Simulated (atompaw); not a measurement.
Hg (Z = 80): PAW (atompaw) pseudisation with LDA (PW92), scalar-relativistic reference atom.

```json
{"Element": "Hg (Z = 80)", "Generator": "atompaw 4.2.0.5", "Type": "PAW", "Functional": "LDA (PW92)", "Relativity": "scalar-relativistic", "Frozen core": "[Kr] 4d10", "Valence charge": "34", "Reference configuration": "4f14 5s2 5p6 5d10 6s2 6p0", "Partial waves": "5s (bound): rc 1.50 bohr; 6s (bound): rc 1.60 bohr; 5p (bound): rc 1.65 bohr; 6p (bound, empty): rc 1.75 bohr; 5d (bound): rc 0.55 bohr; 5d channel at 2.2 Ry: rc 1.75 bohr; 4f (bound): rc 0.75 bohr; 4f channel at -2.25 Ry: rc 0.75 bohr", "Local potential": "troulliermartins scheme with l = 4 at 0 Ry, radius 1.15 bohr", "Core correction": "smooth core density matched at 0.90 bohr", "Augmentation charge": "gaussian compensation charge, radius 1.60 bohr; PAW radius 1.75 bohr; waves and projectors: custom polynom gramschmidtortho"}
```

All-electron outer shells of the reference configuration (LDA (PW92), scalar-relativistic, ld1.x):

```
shell  level (eV)  outermost node (bohr)  outermost maximum (bohr)
   4p     -576.14                   0.22                      0.39
   4d     -348.68                   0.20                      0.40
   5s     -118.56                   0.47                      0.82
   4f      -96.33                      –                      0.37
   5p      -66.76                   0.51                      0.92
   5d      -10.07                   0.55                      1.17
   6s       -7.13                   1.08                      2.21
   6p       -1.18                   1.27                      3.26
```

Question: Does the generator finish with these settings?

Answer: No. atompaw 4.2.0.5 stopped with "atompaw: The overlap operator has at least one negative eigenvalue!": the overlap operator built from these waves and projectors is not positive definite.

Run time: the atompaw run behind this lasted 6.8 s of wall time on one thread (processor not recorded).
